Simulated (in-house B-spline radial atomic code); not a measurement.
Xe³⁶⁺. Computed with a B-spline radial atomic code. Model: all-electron spherical atom, spin shells full or empty, radial basis limit, no spin-orbit coupling: exact exchange with a local potential (Slater, KLI or optimised effective potential, whose far tail is KLI's), no correlation.

Exchange potential has not reached -1/r at the last radius.

The run also made RPA and GW results, which its time includes.

The Slater potential averages the orbital exchange potentials with the orbital densities as weights, KLI adds orbital constants, and the optimised effective potential minimises the exact-exchange energy among local potentials. So their energies lie above Hartree-Fock in the order OEP, KLI, Slater. All fall off as −1/r, unlike LDA and GGA exchange.

Command:
```bash
python run_gw.py task.json out
```
Settings (lengths in bohr, energies in hartree):
```
Z                      54
electrons              18
configuration          [Ne] 3s2 3p6
hamiltonian            nr
method                 slater
lmax                   9
spin_polarised         False
box_radius             2.67
intervals              64
```

Time taken, with all properties: 2.6 s on 1 thread of Arm Neoverse N1 (shared host).

Given: hamiltonian non-relativistic; mean-field start Slater potential.

Computed: energy above Hartree-Fock 109.6 millihartree; virial ratio -E/T less 1 -0.006273.

| radius (bohr) | r times exchange potential (hartree bohr) |
| --- | --- |
| 0.000926 | -0.052081 |
| 0.00111 | -0.062385 |
| 0.00133 | -0.074674 |
| 0.0016 | -0.089706 |
| 0.00192 | -0.10744 |
| 0.0023 | -0.12834 |
| 0.00276 | -0.15341 |
| 0.00332 | ? |
| 0.00398 | -0.21839 |
| 0.00478 | -0.2596 |
| 0.00573 | -0.30693 |
| 0.00688 | -0.36166 |
| 0.00825 | -0.42303 |
| 0.0099 | -0.49121 |
| 0.0119 | -0.56538 |
| 0.0143 | -0.64244 |
| 0.0171 | -0.71676 |
| 0.0205 | -0.7864 |
| 0.0246 | -0.84394 |
| 0.0296 | -0.88266 |
| 0.0355 | -0.90067 |
| 0.0426 | -0.9167 |
| 0.0511 | -0.96455 |
| 0.0613 | -1.0601 |
| 0.0736 | -1.1857 |
| 0.0883 | -1.3072 |
| 0.106 | -1.3933 |
| 0.127 | ? |
| 0.152 | -1.3283 |
| 0.183 | -1.2144 |
| 0.22 | -1.2676 |
| 0.263 | -1.3932 |
| 0.316 | -1.4751 |
| 0.379 | -1.4776 |
| 0.455 | -1.423 |
| 0.546 | -1.3494 |
| 0.656 | -1.2805 |

(1) What belongs in the row 0.00332?

(2) What belongs in the row 0.127?

| occupied | level (hartree) | Hartree-Fock level (hartree) |
| --- | --- | --- |
| 1s | -1292.4 | -1296.5 |
| 2s | ? | ? |
| 2p | -248.31 | -248.03 |
| 3s | -97.84 | -97.965 |
| 3p | -94.1 | -93.426 |

(3) What belongs in the row 2s?

```json
{"empty": "3d", "level (hartree)": "-88.228"}
{"empty": "4s", "level (hartree)": "-51.232"}
{"empty": "4p", "level (hartree)": "-49.641"}
{"empty": "4d", "level (hartree)": "?"}
{"empty": "4f", "level (hartree)": "-44.794"}
{"empty": "5s", "level (hartree)": "-31.535"}
{"empty": "5p", "level (hartree)": "-30.737"}
```

(4) What belongs in the row 4d?

Results:

(1) r times exchange potential (hartree bohr): -0.18353.

(2) r times exchange potential (hartree bohr): -1.4119.

(3) level (hartree): -258.08; Hartree-Fock level (hartree): -258.98.

(4) level (hartree): -47.244.

The highest level, 3p, differs from Hartree-Fock by -18 eV and the deepest, 1s, by +111 eV: the Slater potential lacks the response part and is deeper than the optimised one throughout, so the top level comes too deep.
